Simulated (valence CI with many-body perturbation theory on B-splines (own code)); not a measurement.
**Forbidden lines of Cf92+**

Calculated by configuration interaction combined with many-body perturbation theory (CI+MBPT): four valence electrons over a frozen Dirac-Fock core [He], a basis of 11 s, 11 p, 9 d, 7 f, 5 g, 2 h, 1 i functions for each j, with the one-electron correlation potential Σ1, the two-electron term Σ2, the three-electron term Σ3, Breit, model QED; selected CI, second order for the rest (own B-spline code, finite nucleus).

No measured spectrum was set against this ion. As an estimate, large intervals hold to a few tenths of a per cent, small ones and those within an open d or f shell to about a per cent. Among the levels kept, up to 340 cm⁻¹ of a level comes from second order outside the variational space, and about a tenth of that is noise between levels of different J, which matters for small intervals.

Lines 1 to 46 of 46 in falling wavelength, among levels below 230430 × 10³ cm⁻¹, chosen from the decays that carry over 1 % of a level's rate. Wavelengths and rates use the calculated energies. Electric multipoles are in the length gauge, E1 and E2 with the static RPA response of the core. Weak lines are less certain than strong ones. Lines between different terms over intervals too small for the method are left out, as are lines whose strength nearly cancels. The highest levels of a list are the least certain.

Levels are named by their leading jj configuration (3d3/2^4 stands for four electrons in 3d with j = 3/2), which in mixed levels can hold well under half, so a name can repeat and another be missing. Letters in brackets count levels of one name in rising energy.

```csv
λ vac (nm),Upper,Lower,Type,A (s⁻¹),Branch %
0.2276,(2s 2p1/2 2p3/2^2) J=2 [a],(2s 2p1/2^2 2p3/2) J=2,M1,1.05e+12,1.7
0.2263,(2s^2 2p1/2 2p3/2) J=1,(2s^2 2p1/2^2) J=0,M1,9.18e+11,100.0
0.2257,(2s^2 2p1/2 2p3/2) J=2,(2s^2 2p1/2^2) J=0,E2,1.73e+10,100.0
0.2240,(2s^2 2p3/2 3p1/2) J=1,(2s^2 2p1/2 3p1/2) J=0,M1,4.73e+11,1.3
0.2236,(2s^2 2p3/2^2) J=2,(2s^2 2p1/2 2p3/2) J=2,M1,7.07e+11,23.3
0.2236,(2s^2 2p3/2^2) J=2,(2s^2 2p1/2 2p3/2) J=2,E2,3.17e+10,1.0
0.2230,(2s^2 2p3/2^2) J=2,(2s^2 2p1/2 2p3/2) J=1,M1,7.02e+11,23.1
0.2227,(2s^2 2p3/2 3p3/2) J=3,(2s^2 2p1/2 3p3/2) J=2,M1,7.17e+11,1.2
0.2206,(2s^2 2p3/2 3p1/2) J=2,(2s^2 2p1/2 3p1/2) J=1,M1,7.16e+11,2.1
0.2198,(2s^2 2p3/2^2) J=0,(2s^2 2p1/2 2p3/2) J=2,E2,4.89e+10,1.5
0.2192,(2s^2 2p3/2^2) J=0,(2s^2 2p1/2 2p3/2) J=1,M1,1.46e+12,46.2
0.2076,(2s 2p1/2^2 2p3/2) J=2,(2s^2 2p1/2^2) J=0,M2,3.62e+09,5.0
0.08043,(2s 2p1/2^2 3p1/2) J=0,(2s 2p1/2^2 2p3/2) J=1,M1,1.20e+12,5.6
0.07987,(2s^2 2p3/2 3p1/2) J=2,(2s^2 2p3/2^2) J=0,E2,2.92e+12,8.5
0.07987,(2s^2 2p3/2 3p1/2) J=1,(2s^2 2p3/2^2) J=0,M1,3.96e+11,1.1
0.07977,(2s^2 2p1/2 3p1/2) J=1,(2s^2 2p1/2 2p3/2) J=2,E2,7.55e+12,43.2
0.07977,(2s^2 2p1/2 3p1/2) J=1,(2s^2 2p1/2 2p3/2) J=2,M1,1.02e+12,5.8
0.07974,(2s 2p1/2^2 3p1/2) J=0,(2s 2p1/2^2 2p3/2) J=2,E2,1.51e+13,70.0
0.07969,(2s^2 2p1/2 3p1/2) J=1,(2s^2 2p1/2 2p3/2) J=1,E2,7.55e+12,43.3
0.07969,(2s^2 2p1/2 3p1/2) J=1,(2s^2 2p1/2 2p3/2) J=1,M1,2.05e+11,1.2
0.07938,(2s^2 2p3/2 3p1/2) J=2,(2s^2 2p3/2^2) J=2,E2,1.06e+13,30.7
0.07938,(2s^2 2p3/2 3p1/2) J=2,(2s^2 2p3/2^2) J=2,M1,6.10e+11,1.8
0.07938,(2s^2 2p3/2 3p1/2) J=1,(2s^2 2p3/2^2) J=2,E2,7.60e+12,20.5
0.07938,(2s^2 2p3/2 3p1/2) J=1,(2s^2 2p3/2^2) J=2,M1,1.01e+12,2.7
0.07933,(2s^2 2p1/2 3p1/2) J=0,(2s^2 2p1/2 2p3/2) J=2,E2,1.51e+13,49.8
0.07926,(2s^2 2p1/2 3p1/2) J=0,(2s^2 2p1/2 2p3/2) J=1,M1,1.18e+12,3.9
0.07221,(2s^2 2p3/2 3p3/2) J=2,(2s^2 2p3/2^2) J=0,E2,3.30e+12,5.3
0.07209,(2s^2 2p1/2 3p3/2) J=2,(2s^2 2p1/2 2p3/2) J=2,E2,5.71e+12,12.0
0.07208,(2s^2 2p1/2 3p3/2) J=1,(2s^2 2p1/2 2p3/2) J=2,E2,4.10e+12,10.2
0.07203,(2s^2 2p1/2 3p3/2) J=2,(2s^2 2p1/2 2p3/2) J=1,E2,2.47e+12,5.2
0.07202,(2s^2 2p1/2 3p3/2) J=1,(2s^2 2p1/2 2p3/2) J=1,E2,4.12e+12,10.2
0.07200,(2s^2 2p3/2 3p3/2) J=3,(2s^2 2p3/2^2) J=2,E2,6.55e+12,10.7
0.07199,(2s^2 2p3/2 3p3/2) J=1,(2s^2 2p3/2^2) J=2,E2,6.55e+12,10.4
0.07163,(2s^2 2p3/2 3p3/2) J=0,(2s^2 2p3/2^2) J=2,E2,1.66e+13,21.3
0.05464,(2s^2 2p1/2 3p3/2) J=2,(2s^2 2p1/2^2) J=0,E2,8.41e+12,17.6
0.05463,(2s^2 2p1/2 3p3/2) J=1,(2s^2 2p1/2^2) J=0,M1,8.43e+11,2.1
0.05446,(2s^2 2p3/2 3p3/2) J=3,(2s^2 2p1/2 2p3/2) J=2,E2,4.31e+12,7.0
0.05446,(2s^2 2p3/2 3p3/2) J=3,(2s^2 2p1/2 2p3/2) J=2,M1,6.48e+11,1.1
0.05446,(2s^2 2p3/2 3p3/2) J=1,(2s^2 2p1/2 2p3/2) J=2,E2,9.26e+12,14.7
0.05443,(2s^2 2p3/2 3p3/2) J=3,(2s^2 2p1/2 2p3/2) J=1,E2,6.45e+12,10.5
0.05442,(2s^2 2p3/2 3p3/2) J=1,(2s^2 2p1/2 2p3/2) J=1,E2,1.09e+12,1.7
0.05435,(2s^2 2p3/2 3p3/2) J=2,(2s^2 2p1/2 2p3/2) J=2,E2,7.29e+12,11.7
0.05432,(2s^2 2p3/2 3p3/2) J=2,(2s^2 2p1/2 2p3/2) J=1,E2,3.20e+12,5.1
0.05425,(2s^2 2p3/2 3p3/2) J=0,(2s^2 2p1/2 2p3/2) J=2,E2,1.11e+13,14.2
0.05331,(2s 2p1/2^2 3d3/2) J=2,(2s^2 2p1/2^2) J=0,E2,5.36e+13,5.8
0.05242,(2s 2p1/2^2 3d5/2) J=2,(2s^2 2p1/2^2) J=0,E2,9.35e+13,1.9
```

Time and hardware: the run behind this needed 3.3 min on one thread of Arm Neoverse V1. The host was shared with other jobs.
